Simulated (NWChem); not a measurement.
System: C$_{2}$H$_{4}$AlF$_{2}$N; SMILES of its parts CC#N.[F][AlH][F]

Here is an NWChem input.

```
start job
memory heap 200 mb stack 900 mb global 1100 mb
geometry units angstroms noautoz
  Al     0.008077     1.440070     0.379226
  H      0.005874     1.567606     1.956279
  F      1.420846     1.795177    -0.435294
  F     -1.399235     1.805431    -0.440183
  C     -0.005933    -3.169312    -0.312120
  C     -0.001985    -1.731234    -0.090548
  N      0.001228    -0.591583     0.084268
  H     -0.945101    -3.466660    -0.788721
  H      0.093989    -3.691903     0.644168
  H      0.830344    -3.444663    -0.962072
end
basis spherical
  Al library def2-svp
  H library def2-svp
  F library def2-svp
  C library def2-svp
  N library def2-svp
end
dft
  xc b3lyp
  iterations 150
  vectors input atomic output neutral.movecs
end
task dft energy
charge 1
dft
  odft
  mult 2
  vectors input atomic output cation.movecs
end
task dft energy
```

NWChem printed, in part:

```
             Northwest Computational Chemistry Package (NWChem) 7.3.0
             --------------------------------------------------------

 C1  symmetry detected

                             Geometry "geometry" -> ""
                             -------------------------

 Output coordinates in angstroms (scale by  1.889725989 to convert to a.u.)

  No.       Tag          Charge          X              Y              Z
 ---- ---------------- ---------- -------------- -------------- --------------
    1 Al                  13.0000     0.00006566     1.29084826     0.42541794
    2 H                    1.0000     0.00010113     1.45084641     1.99951039
    3 F                    9.0000     1.41028181     1.63369855    -0.39872048
    4 F                    9.0000    -1.40982190     1.63465785    -0.39887502
    5 C                    6.0000     0.00007732    -3.33182223    -0.17079978
    6 C                    6.0000    -0.00033937    -1.88947859     0.02109269
    7 N                    7.0000    -0.00058662    -0.74646286     0.17238822
    8 H                    1.0000    -0.93890801    -3.64198756    -0.63952666
    9 H                    1.0000     0.10333263    -3.83426833     0.79587428
   10 H                    1.0000     0.83616011    -3.61778060    -0.81640677

 Effective nuclear repulsion energy (a.u.)     262.6487031255

                                 NWChem DFT Module
                                 -----------------

 Summary of "ao basis" -> "ao basis" (spherical)
 ------------------------------------------------------------------------------
       Tag                 Description            Shells   Functions and Types
 ---------------- ------------------------------  ------  ---------------------
 Al                         def2-svp                 8       18   4s3p1d
 H                          def2-svp                 3        5   2s1p
 F                          def2-svp                 6       14   3s2p1d
 C                          def2-svp                 6       14   3s2p1d
 N                          def2-svp                 6       14   3s2p1d

            General Information
            -------------------
          SCF calculation type: DFT
          Wavefunction type:  closed shell.
          No. of atoms     :    10
          No. of electrons :    54
           Alpha electrons :    27
            Beta electrons :    27
          Charge           :     0
          Spin multiplicity:     1
          Use of symmetry is: off; symmetry adaption is: off
          Maximum number of iterations: 150
          AO basis - number of functions:   108
                     number of shells:    50
          Convergence on energy requested:  1.00D-06
          Convergence on density requested:  1.00D-05
          Convergence on gradient requested:  5.00D-04

              XC Information
              --------------
                         B3LYP Method XC Potential
                     Hartree-Fock (Exact) Exchange  0.200
                        Slater Exchange Functional  0.800 local
                    Becke 1988 Exchange Functional  0.720 non-local
              Lee-Yang-Parr Correlation Functional  0.810
                  VWN I RPA Correlation Functional  0.190 local

             Grid Information
             ----------------
          Grid used for XC integration:  medium
          Radial quadrature: Mura-Knowles
          Angular quadrature: Lebedev.
          Tag              B.-S. Rad. Rad. Pts. Rad. Cut. Ang. Pts.
          ---              ---------- --------- --------- ---------
          Al                  1.25       88          12.0       590
          H                   0.35       45          14.0       434
          F                   0.50       49          13.0       434
          C                   0.70       49          13.0       434
          N                   0.65       49           9.0       434
          Grid pruning is: on
          Number of quadrature shells:   513
          Spatial weights used:  Erf1

      Superposition of Atomic Density Guess
      -------------------------------------

 Sum of atomic energies:        -571.86735863

      Non-variational initial energy
      ------------------------------

 Total energy =    -573.688423
 1-e energy   =   -1313.111683
 2-e energy   =     476.774557
 HOMO         =      -0.415085
 LUMO         =       0.026187

   convergence    iter        energy       DeltaE   RMS-Dens  Diis-err
 ---------------- ----- ----------------- --------- --------- ---------
 d= 0,ls=0.0,diis     1   -575.1677554642 -8.38D+02  1.84D-02  1.35D+00
 d= 0,ls=0.0,diis     2   -574.8547658898  3.13D-01  1.10D-02  4.84D+00
 d= 0,ls=0.0,diis     3   -575.3223108262 -4.68D-01  2.58D-03  1.29D-01
 d= 0,ls=0.0,diis     4   -575.3275772170 -5.27D-03  1.25D-03  7.91D-02
 d= 0,ls=0.0,diis     5   -575.3355794851 -8.00D-03  1.92D-04  7.34D-04
  Resetting Diis
 d= 0,ls=0.0,diis     6   -575.3356649890 -8.55D-05  4.18D-05  3.72D-05
 d= 0,ls=0.0,diis     7   -575.3356699351 -4.95D-06  1.06D-05  7.34D-07
 d= 0,ls=0.0,diis     8   -575.3356698603  7.48D-08  6.54D-06  1.45D-06

         Total DFT energy =     -575.335669860295
      One electron energy =    -1318.316000426195
           Coulomb energy =      539.247500641720
    Exchange-Corr. energy =      -58.915873201285
 Nuclear repulsion energy =      262.648703125464

 Numeric. integr. density =       54.000002769861

                       DFT Final Molecular Orbital Analysis
                       ------------------------------------

[...]
```

Level: B3LYP/def2-SVP, vertical spin-unrestricted ions. Geometry: optimised at B3LYP/6-31G* (spherical d).
